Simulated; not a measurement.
The numbers below are computed, except where a source is named.
Species: He II. Configuration: 1s1.

Level of theory: non-relativistic Kohn-Sham, XLYP, spin-polarised, spherical densities, point nucleus; open shells are filled with parallel spins first (a radial shooting solver on a logarithmic mesh with Libxc functionals).

Energy parts (eV):
total: -54.394
kinetic: 54.394
electron-nucleus: -108.797
Hartree: 16.883
exchange-correlation: -16.875

Orbitals (lengths in bohr, moments of r in powers of bohr; r(90%) holds 90 % of the orbital's charge):
orbital	occ.	eigenvalue (eV)	r(90%)	<r^2>
1s up	1	-41.9994	1.36	0.7759

The highest occupied level is 1s up at -41.999 eV. Spin moment in Bohr magnetons: 1. Summed over all electrons, <r^2> = 0.7759 bohr^2, which gives a Langevin (diamagnetic) susceptibility term of -0.615 x 10^-6 cm^3/mol. The electron density at the nucleus is 2.624 e/bohr^3. Virial ratio -V/T = 2.00000. The density falls to 0.001 e/bohr^3 at r = 1.99 bohr.

Time and hardware: the calculation behind this needed 0.06 s (wall time) on one thread (processor not recorded).
